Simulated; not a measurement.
All-electron atom: Lu3+ in [Kr] 4d10 4f14 5s2 5p4 5d2 (not the ground configuration). All-electron calculation, Dirac Kohn-Sham, BLYP, spin-unpolarised, spherical densities, finite nucleus; open shells are shared between the two j in proportion to 2j + 1; Fermi nuclear charge, rms radius 5.37 fm. Program: a radial shooting solver on a logarithmic mesh with Libxc functionals.

X-ray form factor f0, the Fourier transform of the density (f0(0) = 68):

sin(theta)/lambda (1/angstrom)  f0 (electrons)
0.05                                    67.355
0.1                                     65.547
0.15                                    62.888
0.2                                     59.738
0.25                                    56.397
0.3                                     53.067
0.4                                     46.850
0.5                                     41.437
0.6                                     36.791
0.8                                     29.363
1                                       23.970
1.25                                    19.519
1.5                                     16.772
2                                       13.269

The run behind this took 0.24 s on one thread (processor not recorded).
